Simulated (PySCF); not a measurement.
Br3Sb (SMILES [Br][Sb]([Br])[Br]), singlet, at a GFN2-xTB geometry (all electrons, no relativity); MN15/STO-3G (PySCF).

Starting point, a job that works:

Input for PySCF:
```python
from pyscf import gto, scf, dft

mol = gto.Mole()
mol.atom = '''
    Sb   -0.00413985   -0.01064399    0.88516115
    Br    0.53481106   -2.11563932   -0.45294609
    Br    1.57237210    1.52686154   -0.40429270
    Br   -2.10115080    0.60428760   -0.43256745
'''
mol.basis = 'sto-3g'
mol.verbose = 4
mol.build()

mf = dft.RKS(mol)
mf.xc = 'mn15'
mf.kernel()
```

It converges to -13880.12917 Eh.

Edit:
```diff
 mf.xc = 'mn15'
+mf.disp = 'd3-bj'
 mf.kernel()
```

Task: What does the program do after this edit?

Result: The dispersion key is misspelt. The program stops before any SCF cycle: `ValueError: Unknown dispersion version d3-bj.`.

Edit:
```diff
 mol.basis = 'sto-3g'
+mol.max_memory = 4
 mol.build()
```

Task: Predict the outcome of the edited job.

Result: max_memory was typed in GB, but PySCF reads MB. The program accepts it and gives the same energy as the correct input, -13880.12917 Eh, so here the slip does no harm.

Edit:
```diff
 mol.atom = '''
-    Sb   -0.00413985   -0.01064399    0.88516115
+Sb   -0,00413985   -0.01064399    0.88516115
```

Task: What does the program do after this edit?

Result: A coordinate of atom 1 has a decimal comma. The run doesn't converge: `SCF not converged.`.

Edit:
```diff
 mol.atom = '''
-    Sb   -0.00413985   -0.01064399    0.88516115
-    Br    0.53481106   -2.11563932   -0.45294609
-    Br    1.57237210    1.52686154   -0.40429270
-    Br   -2.10115080    0.60428760   -0.43256745
+Sb   -0.00782318   -0.02011423    1.67271215
+Br    1.01064643   -3.99797889   -0.85594406
+Br    2.97135264    2.88535014   -0.76400248
+Br   -3.97059956    1.14193806   -0.81743401
 '''
```

Task: What happens when this is run?

Result: Coordinates in bohr were typed where the program reads ångström. The run doesn't converge: `SCF not converged.`.

Edit:
```diff
 mf = dft.RKS(mol)
-mf.xc = 'mn15'
+mf.XC = 'mn15'
 mf.kernel()
```

Task: What happens when this is run?

Result: The functional was set on a name that is no attribute, so the default LDA ran. The run ends without an error, but with the wrong result: -13874.43498 Eh against -13880.12917 Eh for the correct input (5.69 Eh). Signs: functional in use LDA,VWN in place of mn15.
